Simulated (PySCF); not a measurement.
C2H7SbTe, SMILES [CH3][Sb]([CH3])[TeH].

Geometry optimised at PBE0-D3(BJ)/def2-SVP. The structure was generated by enumeration; whether it is a known compound was not checked. The def2 effective core potentials stand for the cores of Sb, Te; spin–orbit coupling is left out.

All values below come from HF/def2-TZVP (PySCF).

Symmetry labels are those of the subgroup Cs that the program uses (full group Cs).

**Question.** List the valence orbital energies around the gap with their symmetry. (The exact figures need the calculation; the answer reports its results.)

**Answer.** 
| orbital | symmetry | energy (eV) |
|---|---|---|
| HOMO−7 | A' | -15.56 |
| HOMO−6 | A" | -15.19 |
| HOMO−5 | A" | -15.10 |
| HOMO−4 | A' | -12.50 |
| HOMO−3 | A" | -11.43 |
| HOMO−2 | A' | -10.53 |
| HOMO−1 | A' | -8.78 |
| HOMO | A" | -8.43 |
| LUMO | A' | 1.48 |
| LUMO+1 | A" | 2.46 |
| LUMO+2 | A' | 2.87 |
| LUMO+3 | A' | 3.39 |
